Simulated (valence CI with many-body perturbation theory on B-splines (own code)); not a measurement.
Values are calculated unless marked as measured or tabulated.
## From CI to CI+MBPT in Ts101+

Method: configuration interaction combined with many-body perturbation theory (CI+MBPT): six valence electrons over a frozen Dirac-Fock core [Ne], a basis of 9 s, 9 p, 8 d, 6 f, 3 g, 1 h functions for each j, with the one-electron correlation potential Σ1 (screened to all orders), the two-electron term Σ2, the three-electron term Σ3, Breit, model QED; selected single and double excitations, second order for the rest, scaled by the run's own slope (own B-spline code, finite nucleus).

No measured spectrum was set against this ion. As an estimate, large intervals hold to a few tenths of a per cent, small ones and those within an open d or f shell to about a per cent. Among the levels kept, up to 1800 cm⁻¹ of a level comes from second order outside the variational space, and about a tenth of that is noise between levels of different J, which matters for small intervals. The start configuration was taken from a lighter ion of the sequence.

Each rung adds one term. CI alone is the Dirac-Coulomb CI over the frozen core; QED comes last and gives the full result, which names the levels. Energies are above (3s^2 3p1/2^2 3p3/2^2) J=2 on the same rung, in eV.

Levels are named by their leading jj configuration (3d3/2^4 stands for four electrons in 3d with j = 3/2), which in mixed levels can hold well under half, so a name can repeat and another be missing.

```csv
Level,CI alone
(3s^2 3p1/2^2 3p3/2^2) J=0,33.9
(3s^2 3p1/2^2 3p3/2 3d3/2) J=2,439.1
(3s^2 3p1/2^2 3p3/2 3d3/2) J=3,456.7
(3s^2 3p1/2^2 3p3/2 3d3/2) J=1,455.5
(3s^2 3p1/2^2 3p3/2 3d3/2) J=0,453.8
(3s^2 3p1/2^2 3d3/2^2) J=2,897.2
(3s^2 3p1/2^2 3d3/2^2) J=0,941.0
(3s^2 3p1/2^2 3p3/2 3d5/2) J=4,1111.9
(3s^2 3p1/2^2 3p3/2 3d5/2) J=2,1128.6
(3s^2 3p1/2^2 3p3/2 3d5/2) J=3,1159.6
(3s^2 3p1/2^2 3p3/2 3d5/2) J=1,1178.4
(3s^2 3p1/2^2 3d3/2 3d5/2) J=3,1580.9
(3s^2 3p1/2^2 3d3/2 3d5/2) J=2,1599.4
(3s^2 3p1/2^2 3d3/2 3d5/2) J=4,1608.8
(3s^2 3p1/2^2 3d3/2 3d5/2) J=1,1607.8
(3s^2 3p1/2^2 3d5/2^2) J=4,2279.7
```

**Question.** What do these energies become with core correlation, Breit and QED?

**Answer.** (3s^2 3p1/2^2 3p3/2^2) J=0 36.5 (+2.65); (3s^2 3p1/2^2 3p3/2 3d3/2) J=2 431.1 (-8.00); (3s^2 3p1/2^2 3p3/2 3d3/2) J=3 446.3 (-10.39); (3s^2 3p1/2^2 3p3/2 3d3/2) J=1 448.1 (-7.42); (3s^2 3p1/2^2 3p3/2 3d3/2) J=0 449.4 (-4.37); (3s^2 3p1/2^2 3d3/2^2) J=2 881.3 (-15.86); (3s^2 3p1/2^2 3d3/2^2) J=0 930.3 (-10.71); (3s^2 3p1/2^2 3p3/2 3d5/2) J=4 1092.1 (-19.84); (3s^2 3p1/2^2 3p3/2 3d5/2) J=2 1110.4 (-18.15); (3s^2 3p1/2^2 3p3/2 3d5/2) J=3 1139.9 (-19.73); (3s^2 3p1/2^2 3p3/2 3d5/2) J=1 1162.4 (-16.06); (3s^2 3p1/2^2 3d3/2 3d5/2) J=3 1554.0 (-26.89); (3s^2 3p1/2^2 3d3/2 3d5/2) J=2 1573.3 (-26.09); (3s^2 3p1/2^2 3d3/2 3d5/2) J=4 1577.9 (-30.87); (3s^2 3p1/2^2 3d3/2 3d5/2) J=1 1585.9 (-21.94); (3s^2 3p1/2^2 3d5/2^2) J=4 2240.9 (-38.76).

**Question.** How does the ionisation energy move along the ladder, and which term matters most?

**Answer.** CI alone 17652, + Σ1 17653, + Σ2 17653, + Σ3 17652, + Breit 17630, + QED 17623 eV. The largest step is Breit, -21 eV.

Time and hardware: the run behind this took 6.5 min on one thread of Intel Xeon at 2.3 GHz. The host was shared with other jobs, which can slow a run.
